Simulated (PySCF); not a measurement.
PySCF input:

```python
from pyscf import gto, scf, dft

mol = gto.M(
    atom='''
    C    -2.33644562   -0.14940499    0.02358706
    C    -0.94417253    0.32471425   -0.17080488
    C     0.10409051   -0.69663651    0.25708875
    C     1.52724300   -0.23258993    0.11755027
    O     1.86415128    0.85251551   -0.27996505
    H    -3.15541657    0.30913564   -0.51243491
    H    -2.57959490   -0.86001202    0.80274531
    H    -0.76904890    1.25468609    0.39141814
    H    -0.77619698    0.60505425   -1.21473956
    H    -0.03562917   -0.99364503    1.30479096
    H     0.00756673   -1.62907340   -0.31297138
    H     2.29081734   -0.98276636    0.41638456
    ''',
    basis='def2-tzvpd',
    charge=0,
    spin=1,
    verbose=4,
)

mf = dft.UKS(mol, xc='m062x').density_fit(auxbasis='def2-universal-jkfit')
mf.grids.level = 4
mf.conv_tol = 1e-9
mf.max_cycle = 100
mf.max_memory = 1500
mf.kernel()
if not mf.converged:
    mf = mf.newton()
    mf.kernel(mf.make_rdm1())
for _ in range(2):
    mo, _, stable, _ = mf.stability(return_status=True)
    if stable:
        break
    mf.kernel(mf.make_rdm1(mo, mf.mo_occ))
mf.analyze()
```

Q: What final total energy does it print?

A: -231.76596 Eh (M06-2X/def2-TZVPD).

It need not be the lowest isomer of its formula.
